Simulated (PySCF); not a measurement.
From results back to the method.

Species: C3H10SSi.
Z-matrix (Å and degrees, PBE0-D3(BJ)/def2-SVP geometry), rows numbered from 1:
```
C 
S   1  1.8034
C   2  1.8164  1  100.59
C   3  1.5223  2  115.21  1    69.28
Si  4  1.8894  3  113.46  2   177.27
H   1  1.1005  2  112.27  3   -64.35
H   1  1.0990  2  106.72  3   177.29
H   1  1.1010  2  111.42  3    59.03
H   3  1.1022  2  103.97  1  -169.35
H   3  1.1033  2  108.53  1   -56.38
H   4  1.1037  3  110.66  2   -61.75
H   4  1.1030  3  109.83  2    55.14
H   5  1.4967  4  110.24  3    60.66
H   5  1.4950  4  110.50  3  -179.21
H   5  1.4964  4  110.40  3   -58.80
```

The closed-shell ground state was solved 7 times with PySCF (density fitting, gas phase), always in the pcSseg-1 basis (149 functions), with these functionals: B3LYP, B97-D, BHandHLYP, CAM-B3LYP, LC-wPBE, mPW1PW91 and wB97X-D.

```csv
row,total energy (Eh),HOMO (eV),LUMO (eV),dipole (D)
P,-807.9274,-8.26,2.48,1.44
Q,-807.6975,-9.11,2.90,1.46
R,-807.9753,-6.40,0.76,1.39
S,-807.8795,-7.46,1.53,1.38
T,-807.8841,-5.12,0.06,1.30
U,-807.9118,-7.69,1.68,1.35
V,-808.0192,-6.13,0.50,1.31
```

Problem. Which functional belongs to which row?

Solution. P = wB97X-D, Q = LC-wPBE, R = mPW1PW91, S = BHandHLYP, T = B97-D, U = CAM-B3LYP, V = B3LYP. By rising HOMO–LUMO gap: B97-D (GGA) 5.18 eV; B3LYP (global hybrid, 20 % exact exchange) 6.63 eV; mPW1PW91 (global hybrid, 25 % exact exchange) 7.16 eV; BHandHLYP (global hybrid, 50 % exact exchange) 8.99 eV; CAM-B3LYP (range-separated hybrid) 9.37 eV; wB97X-D (range-separated hybrid) 10.74 eV; LC-wPBE (range-separated hybrid) 12.01 eV. Total energies of different functionals aren't bounds to one another; each is stationary for its own functional.

One conformer stands for the species.

The pairwise dispersion term of B97-D and wB97X-D wasn't added to the energies; at a given geometry it leaves orbitals and properties as they are.

Wall times with 15 atoms in the input: BHandHLYP/pcSseg-1 NMR shielding, 13 s; mPW1PW91/pcSseg-1 NMR shielding, 13 s; B3LYP/pcSseg-1 NMR shielding, 15 s; wB97X-D/pcSseg-1 NMR shielding, 18 s; CAM-B3LYP/pcSseg-1 NMR shielding, 19 s; LC-wPBE/pcSseg-1 NMR shielding, 25 s; B97-D/pcSseg-1 NMR shielding, 32 s. They ran on one thread of Arm Neoverse V1 or Intel Xeon Platinum 8488C. Each time covers all that its run computed. The hosts were shared with other jobs.
